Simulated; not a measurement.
`Cl[SiH]1CN1` + H₂O → `O[SiH]1CN1` + HCl at 600 K and 1 bar (formal hydrolysis of the Si–Cl bond).

Computed with an electronic-structure code on PBE0-D4/def2-TZVP structures; ΔE is electronic, products minus reactants. CCSD(T)/CBS adds triple-zeta CCSD(T) − MP2 to the extrapolated MP2 energy (def2 sets, frozen cores). This one scheme is used for every species. Each species was taken in one conformer, which may not be the lowest.

| species | CCSD(T)/CBS energy (Eh) | H − E (kJ/mol) | S (J/(mol·K)) |
| --- | --- | --- | --- |
| `Cl[SiH]1CN1` | -844.03308 | 185.2 | 372.9 |
| H₂O | -76.37941 | 76.8 | 212.8 |
| `O[SiH]1CN1` | -460.03264 | 221.6 | 373.2 |
| HCl | -460.38127 | 35.4 | 207.2 |

H − E and S are ideal-gas, rigid-rotor, harmonic terms from PBE0-D4/def2-TZVP, for one conformer and one mirror image of each species. 1 Eh = 2625.50 kJ/mol, R = 8.31446 J/(mol·K).

By hand: ΔE, ΔH, ΔS and ΔG.

ΔE = (-460.03264) + (-460.38127) − (-844.03308) − (-76.37941) = -0.00142 Eh = -3.7 kJ/mol. Δ(H − E) = 221.6 + 35.4 − 185.2 − 76.8 = -5.0, so ΔH = -8.7 kJ/mol. ΔS = 373.2 + 207.2 − 372.9 − 212.8 = -5.3 J/(mol·K). ΔG = -8.7 − 600 × (-5.3)/1000 = -5.5 kJ/mol.

By hand: the equilibrium constant, and the temperature at which ΔG would vanish if ΔH and ΔS stayed fixed.

log₁₀ K = −ΔG/(RT ln 10) = 0.5. ΔG = 0 at ΔH/ΔS = 1642 K, though so small a ΔH makes that figure unsure.

TΔS isn't small against ΔH here. The sign of ΔG lies within the doubt. A doubt of 5 kJ/mol in ΔE shifts log₁₀ K by 0.4 here. Other conformers and mirror images would add mixing entropy, several J/(mol·K) or more a flexible species. These are equilibria of isolated gas molecules and say nothing of rates. Largest T1 diagnostic: 0.012 (customary marks: 0.02 for closed shells, 0.045 for open ones).

Wall-clock times of runs on species here (2 to 9 atoms): PBE0-D4/def2-TZVP relaxation (4 runs), 0.65 to 37 s each; PBE0-D4/def2-TZVP vibrational analysis (4 runs), 0.8 s to 2.3 min each. They ran on 2 threads of Arm Neoverse V2 or Intel Xeon Platinum 8259CL (where recorded). Some hosts were shared, and the program was a development build.
